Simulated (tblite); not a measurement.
Parent: `[CH:1]#[C:2][CH2:3][C:4]([CH3:5])([CH3:6])[SiH3:7]` with C2–C3–C4–C5 62°, C6H12Si.

Computed geometry: GFN2-xTB, gas phase. One conformer each, not checked by frequencies here.

| coordinate of the parent | value |
| --- | --- |
| C1≡C2 | 1.197 Å |
| C2–C3 | 1.447 Å |
| C3–C4 | 1.540 Å |
| C4–C5 | 1.528 Å |
| C4–C6 | 1.530 Å |
| C4–Si7 | 1.918 Å |
| C1–C2–C3 | 179.1° |
| C2–C3–C4 | 112.9° |
| C3–C4–C5 | 109.0° |
| C3–C4–C6 | 107.9° |
| C3–C4–Si7 | 110.5° |
| C5–C4–C6 | 108.9° |
| C5–C4–Si7 | 110.4° |
| C6–C4–Si7 | 110.0° |

**Question.** In one relative the bonds that all share with the parent change as follows (parent's numbers): C1–C2 +0.004, C2–C3 -0.003, C3–C4 -0.042, C4–C5 -0.001, C4–Si7 +0.016 Å. Which is it?
A. `[CH:1]#[C:2][CH2:3][C@@:4]([CH3:5])([SiH3:6])[S:7][CH3:8]` with C2–C3–C4–C5 -61°, C3–C4–S7–C8 72°
B. `[CH:1]#[C:2][C:3](=[O:4])[C:5]([CH3:6])([CH3:7])[SiH3:8]` with C2–C3–C5–C6 -34°
C. `[CH:1]#[C:2][CH2:3][C@:4]([CH3:5])([SiH3:6])[CH2:7][C:8](=[O:9])[OH:10]` with C2–C3–C4–C5 -60°, C3–C4–C7–C8 71°, C4–C7–C8–O9 28°, C7–C8–O10–H -179°

**Answer.** B. The changes in all of them (Å):

```tsv
SMILES	C1–C2	C2–C3	C3–C4	C4–C5	C4–Si7
C#CC[C@@](C)([SiH3])SC	0.000	+0.001	-0.008	-0.009	+0.006
C#CC[C@](C)([SiH3])CC(=O)O	0.000	+0.002	-0.001	+0.003	+0.009
C#CC(=O)C(C)(C)[SiH3]	+0.004	-0.003	-0.042	-0.001	+0.016
```

Atoms are paired thus: C#CC[C@@](C)([SiH3])SC: C1 = C1, C2 = C2, C3 = C3, C4 = C4, C5 = C5, Si7 = Si6; C#CC[C@](C)([SiH3])CC(=O)O: C1 = C1, C2 = C2, C3 = C3, C4 = C4, C5 = C7, C6 = C5, Si7 = Si6; C#CC(=O)C(C)(C)[SiH3]: C1 = C1, C2 = C2, C3 = C3, C4 = C5, C5 = C6, C6 = C7, Si7 = Si8.

Cost: 4 timed runs behind this (GFN2-xTB geometry optimisation; inputs of 18 to 22 atoms) took 0.65 to 2.1 s of wall time each, on one thread of Arm Neoverse N1 or Arm Neoverse V1. The hosts were shared with other jobs, which can slow a run.
